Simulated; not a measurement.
Reaction (redistribution): `BB(C)[SiH2]F` + `[SiH3]I` → `F[SiH2][SiH3]` + `BB(C)I`

Isolated molecules relaxed with PBE0-D4/def2-TZVP; ΔE leaves out vibrations. CBS: MP2 limit from def2 TZ/QZ plus the TZ coupled-cluster correction, frozen cores. Functionals use def2-TZVPP. B3LYP here is the variant with VWN-RPA as its local correlation; programs differ in this. def2 core potentials past Kr. For I outer-core shells are correlated without core-valence functions, which leaves a few kJ/mol of doubt a bond. Each species was taken in one conformer, which may not be the lowest. Close contacts that the SMILES don't draw, and that count in the energies: I···B 2.66 Å in `BB(C)I`.

**Question.** Is it downhill or uphill in electronic energy at CCSD(T)/CBS, and by how much? (Best estimate.)

**Answer.** The program gave: Downhill: ΔE = -12.3 kJ/mol.

**Question.** What do these levels give: PBE-D4, r2SCAN-D4, PBE0-D4, B2PLYP, PBE, B3LYP, HF/def2-TZVPP, SCS-MP2/def2-TZVPP, CCSD(T)/def2-TZVPP, HF/def2-QZVPP, MP2/CBS(def2), CCSD/CBS(def2)? (Estimate.)

**Answer.** The calculation gave: PBE-D4 -18.7, r2SCAN-D4 -12.6, PBE0-D4 -13.1, B2PLYP -8.8, PBE -18.0, B3LYP -5.2, HF/def2-TZVPP 13.3, SCS-MP2/def2-TZVPP -10.6, CCSD(T)/def2-TZVPP -14.9, HF/def2-QZVPP 13.3, MP2/CBS(def2) -14.0, CCSD/CBS(def2) -6.2 kJ/mol.

Largest T1 diagnostic among the species: 0.013.

In def2-TZVPP, CCSD(T) changes the Hartree–Fock value by −28.2 kJ/mol (the triples alone add −6.1 kJ/mol) and MP2 changes it by −29.9 kJ/mol. From PBE to PBE0 (25 % exact exchange), in def2-TZVPP and without D4, ΔE moves by +5.4 kJ/mol.

Wall times of runs on species here (5 to 12 atoms): PBE-D4/def2-TZVPP single point (4 runs), 1.3 to 2.5 s each on 2 to 4 threads; r2SCAN-D4/def2-TZVPP single point (4 runs), 2.5 to 4.6 s each on 2 to 4 threads; PBE0-D4/def2-TZVP relaxation (4 runs), 8.5 to 50 s each on 2 to 4 threads; PBE0-D4/def2-TZVP vibrational analysis (3 runs), 40 s to 1.8 min each on 2 threads. They ran on Arm Neoverse V1 or Intel Xeon 6975P-C (where recorded). Some hosts were shared, and the program was a development build.
